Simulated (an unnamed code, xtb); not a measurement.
PBE against PBE0 for GeF3(CH3), multiplicity 1. Each level is taken at its own relaxed geometries (xtb for GFN2-xTB; the unnamed code for the rest; where no basis is named, def2-TZVP; DFT functionals carry a dispersion term only where D3 is named).

The structure compared is the lowest at PBE0 among those that both levels reach and that pass the checks made (modes over 15 cm⁻¹, clear bonding, no singlet with degenerate open orbitals and, where defined, T1 under 0.022 for singlets or 0.03 for open shells and <S²> within 0.1 of the pure value). Its geometry at PBE:

```xyz
8

Ge    -0.8236     0.0000     0.1755
C      1.0643     0.0000    -0.2267
H      1.6283     0.0000     0.7133
H      1.3042    -0.8980    -0.8079
H      1.3042     0.8980    -0.8079
F     -1.3259     1.3847     1.0999
F     -1.8256     0.0000    -1.2459
F     -1.3259    -1.3847     1.0999
```
Charge 0, spin multiplicity 1.

| quantity | GFN2-xTB | PBE | PBE0 |
|---|---|---|---|
| C3v saddle (mode on H atoms) above the C3v minimum (kcal/mol) | - | 0.4 | (withheld) |
| mean C–Ge bond (Å) | 1.966 | 1.930 | (withheld) |
| mean C–H bond (Å) | 1.086 | 1.096 | (withheld) |
| mean F–Ge bond (Å) | 1.721 | 1.739 | (withheld) |
| highest mode (cm⁻¹) | 3031 | 3105 | (withheld) |
| harmonic zero-point energy (kcal/mol) | 25.23 | 26.69 | (withheld) |

### Question
Estimate the withheld PBE0 values from the levels shown.

### Answer

- C3v saddle (mode on H atoms) above the C3v minimum (kcal/mol), PBE0: 0.4
- mean C–Ge bond (Å), PBE0: 1.911
- mean C–H bond (Å), PBE0: 1.089
- mean F–Ge bond (Å), PBE0: 1.714
- highest mode (cm⁻¹), PBE0: 3182
- harmonic zero-point energy (kcal/mol), PBE0: 27.61

PBE − PBE0: C3v saddle (mode on H atoms) above the C3v minimum (kcal/mol) -0.1; mean C–Ge bond (Å) +0.019; mean C–H bond (Å) +0.007; mean F–Ge bond (Å) +0.025; highest mode (cm⁻¹) -77; harmonic zero-point energy (kcal/mol) -0.93.

A dash: that level gave no like point that passes the checks.

Energy differences are electronic, without zero-point terms. The ab initio and DFT runs are restricted. Only some starts were tried; other isomers or loose complexes may lie lower. Modes are matched by rank, not by symmetry. 

PBE0 is itself an approximate functional, so these are differences between two approximations. Differences are taken before rounding.
Bonds are judged by distance (1.2 times the sum of covalent radii, 1.32 for bridging hydrogen, 1.5 where pieces are held stiffly; atoms across a flat four-ring of two O, N, S or halogen bridges, and doubly bridged s-block atoms, are not joined).
